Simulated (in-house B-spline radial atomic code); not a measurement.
## How G0W0 and RPA depend on the start: Cf⁵⁺

Configuration [Rn] 5f7, highest spin. Computed with an all-electron radial atomic-structure program (B-spline basis): all electrons, scalar-relativistic (spin-free one-electron X2C), finite nucleus, each spin shell either full or empty, empty states to l = 9 with an (l + 1/2)⁻⁴ tail; G0W0 by contour deformation at full frequency.

Without the two-electron picture change, the correlation of inner shells comes somewhat too large for so heavy an element.

```json
{"start": "Hartree-Fock", "mean-field 5f up (eV)": "-77.96", "G0W0 (eV)": "-77.73", "QP weight": "0.963", "RPA correlation (Eh)": "-8.3045"}
{"start": "LDA VWN5", "mean-field 5f up (eV)": "-68.11", "G0W0 (eV)": "?", "QP weight": "?", "RPA correlation (Eh)": "?"}
{"start": "PBE", "mean-field 5f up (eV)": "-67.97", "G0W0 (eV)": "-76.96", "QP weight": "0.916", "RPA correlation (Eh)": "-8.8055"}
{"start": "PBE0", "mean-field 5f up (eV)": "-70.76", "G0W0 (eV)": "-77.18", "QP weight": "0.941", "RPA correlation (Eh)": "-8.6691"}
{"start": "r2SCAN", "mean-field 5f up (eV)": "-68.57", "G0W0 (eV)": "-77.13", "QP weight": "0.929", "RPA correlation (Eh)": "-8.714"}
{"start": "HSE06", "mean-field 5f up (eV)": "-70.32", "G0W0 (eV)": "-77.19", "QP weight": "0.939", "RPA correlation (Eh)": "-8.6783"}
{"start": "B3LYP (VWN-RPA)", "mean-field 5f up (eV)": "-70.04", "G0W0 (eV)": "-77.25", "QP weight": "0.937", "RPA correlation (Eh)": "-8.6972"}
{"start": "SCAN", "mean-field 5f up (eV)": "-68.09", "G0W0 (eV)": "-77.23", "QP weight": "0.925", "RPA correlation (Eh)": "-8.7376"}
{"start": "TPSS", "mean-field 5f up (eV)": "-67.97", "G0W0 (eV)": "-77.06", "QP weight": "0.919", "RPA correlation (Eh)": "-8.7862"}
{"start": "BHandHLYP", "mean-field 5f up (eV)": "-73.21", "G0W0 (eV)": "-77.45", "QP weight": "0.951", "RPA correlation (Eh)": "-8.5418"}
{"start": "CAM-B3LYP", "mean-field 5f up (eV)": "-71.96", "G0W0 (eV)": "-77.44", "QP weight": "0.947", "RPA correlation (Eh)": "-8.6486"}
{"start": "LC-wPBE", "mean-field 5f up (eV)": "-73.20", "G0W0 (eV)": "-77.44", "QP weight": "0.952", "RPA correlation (Eh)": "-8.6632"}
{"start": "wB97X", "mean-field 5f up (eV)": "-73.07", "G0W0 (eV)": "?", "QP weight": "?", "RPA correlation (Eh)": "?"}
{"start": "PBEsol", "mean-field 5f up (eV)": "-67.97", "G0W0 (eV)": "-76.98", "QP weight": "0.916", "RPA correlation (Eh)": "-8.8078"}
{"start": "BLYP", "mean-field 5f up (eV)": "-67.62", "G0W0 (eV)": "-77.07", "QP weight": "0.912", "RPA correlation (Eh)": "-8.8068"}
{"start": "r2SCAN0", "mean-field 5f up (eV)": "-71.21", "G0W0 (eV)": "-77.29", "QP weight": "0.945", "RPA correlation (Eh)": "-8.6065"}
{"start": "LDA exchange-only", "mean-field 5f up (eV)": "-66.48", "G0W0 (eV)": "-77.26", "QP weight": "0.901", "RPA correlation (Eh)": "-8.8102"}
```

What G0W0 level, weight and RPA correlation energy follow from the LDA VWN5 start?

G0W0 level -77.03 eV, weight 0.916, RPA correlation -8.8112 hartree.

What G0W0 level, weight and RPA correlation energy follow from the wB97X start?

G0W0 level -77.32 eV, weight 0.952, RPA correlation -8.6285 hartree.

How much of the dependence on the start does G0W0 remove?

The mean-field levels span 11.5 eV and the G0W0 levels 0.77 eV. Against 75 ± 2 eV (NIST, tabulated theory) the G0W0 removal energies are off by +1.96 to +2.73 eV, with spin-orbit coupling, Breit and QED terms left out.

Timing: 9 timed runs behind this took 9 to 12 s of wall time each (median 11 s), on one thread (processor not recorded).
